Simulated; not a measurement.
Reactions of `[GeH3][Br]`.

Isolated molecules relaxed with PBE0-D4/def2-TZVP; ΔE leaves out vibrations. CBS: MP2 limit from def2 TZ/QZ plus the TZ coupled-cluster correction, frozen cores. This one scheme is used for every species, atoms too. No spin–orbit coupling; open shells (•) take unrestricted orbitals. Spin–orbit coupling would lower the free atoms: a little for F. Elements past krypton have def2 core potentials. Bonds to Br, Ge, I are less sure, by a few kJ/mol each and by 10 to 20 or more in all where they break to atoms, as the def2 sets lack core-valence functions. Scalar relativity is left out up to krypton. Each species was taken in one conformer, which may not be the lowest.

(1) Order these by ΔE at CCSD(T)/CBS, lowest first. (Best estimate.)
A. `[GeH3][Br]` + `F[C@H]1[CH2][Ge@@H]1[F]` → `[F][GeH2][Br]` + `[F][GeH]1[CH2][CH2]1`
B. `[GeH3][Br]` + `[SiH3]`• → `[GeH2][Br]`• + SiH₄
C. `[GeH3][Br]` + `C[SiH2]O` → `C[SiH2][O][GeH3]` + HBr
D. `[GeH3][Br]` + `O[SiH](F)S` → `O[SiH](F)[S][GeH3]` + HBr
E. `[GeH3][Br]` + HI → `[GeH3][I]` + HBr
F. `[GeH3][Br]` + F• → `[GeH2][Br]`• + H–F
G. `[GeH3][Br]` + `NC(=O)S` → `O=C(S)[NH][GeH3]` + HBr
H. `[GeH3][Br]` + `C=CC(F)(F)Cl` → `[Cl][GeH2][Br]` + `C=CC(F)F`

Largest T1 diagnostic: 0.015, for `NC(=O)S`.

Answers

(1) F (-2.28 eV), A (-1.67 eV), H (-1.31 eV), B (-0.32 eV), E (-0.05 eV), D (+0.28 eV), C (+0.42 eV), G (+0.53 eV).

Wall-clock times of runs on species here (2 to 12 atoms): PBE0-D4/def2-TZVP relaxation (20 runs), 0.76 to 55 s each; PBE0-D4/def2-TZVP vibrational analysis (18 runs), 1.2 s to 3.6 min each. They ran on 2 to 4 threads of various AMD EPYC, Arm Neoverse and Intel Xeon processors (where recorded). Some hosts were shared, and the program was a development build.
